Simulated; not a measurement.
Reactions of C3H10Si2 (`C=C(C)[SiH2][SiH3]`).

Program: an electronic-structure code. Geometries: PBE0-D4/def2-TZVP. ΔE: electronic, gas phase. CCSD(T)/CBS is the MP2 limit (def2-TZVPP, def2-QZVPP) plus CCSD(T) − MP2 in def2-TZVPP, frozen cores. This one scheme is used for every species. Functionals use def2-TZVPP. Triplets are unrestricted, without spin–orbit coupling. Each species was taken in one conformer, which may not be the lowest.

| reaction | CCSD(T)/CBS(def2) (kcal/mol) |
| --- | --- |
| `C=C(C)[SiH2][SiH3]` + `O[SiH3]` → `[SiH3]O[SiH2][SiH3]` + `C=CC` | -23.7 |
| `C=C(C)[SiH2][SiH3]` + H–F → `C=C(C)F` + `[SiH3][SiH3]` | ? |
| `C=C(C)[SiH2][SiH3]` + `[NH2][AlH][OH]` → `[NH2][AlH][O][SiH2][SiH3]` + `C=CC` | -25.3 |
| `C=C(C)[SiH2][SiH3]` + `COC=O` → `C=C(C)C(=O)OC` + `[SiH3][SiH3]` | -0.4 |
| `C=C(C)[SiH2][SiH3]` → `C[SiH2]/C=C/[SiH3]` | ? |
| `C=C(C)[SiH2][SiH3]` + `C[NH][AlH][OH]` → `C[NH][AlH][O][SiH3]` + `C=C(C)[SiH3]` | -26.4 |
| `C=C(C)[SiH2][SiH3]` + `NCF` → `FCN[SiH2][SiH3]` + `C=CC` | -9.0 |
| `C=C(C)[SiH2][SiH3]` → `C=C[SiH2][SiH3]` + `[CH2]` (triplet) | ? |
| `C=C(C)[SiH2][SiH3]` + H₂S → `C=C(S)[SiH2][SiH3]` + CH₄ | -0.7 |
| `C=C(C)[SiH2][SiH3]` + `O=C(O)O[SiH3]` → `O=C(O)O[SiH2][SiH3]` + `C=C(C)[SiH3]` | 0.7 |

(1) Fill in the missing values. (Estimate.)

Largest T1 diagnostic: 0.015, for `COC=O`.

Answers

(1) The program gave: `C=C(C)[SiH2][SiH3]` + H–F → `C=C(C)F` + `[SiH3][SiH3]`: +14.5 kcal/mol; `C=C(C)[SiH2][SiH3]` → `C[SiH2]/C=C/[SiH3]`: -7.4 kcal/mol; `C=C(C)[SiH2][SiH3]` → `C=C[SiH2][SiH3]` + `[CH2]` (triplet): +106.4 kcal/mol.

Wall times of runs on species here (2 to 15 atoms): PBE0-D4/def2-TZVPP single point (24 runs), 0.15 to 5.5 s each on 2 to 4 threads, plus one NVIDIA H100 GPU for 2 of the runs; PBE0-D4/def2-TZVP vibrational analysis (18 runs), 1.2 s to 4.9 min each on 2 to 4 threads. They ran on various AMD EPYC, Arm Neoverse and Intel Xeon processors (where recorded). Some hosts and some GPUs were shared with other jobs. The program was a development build.
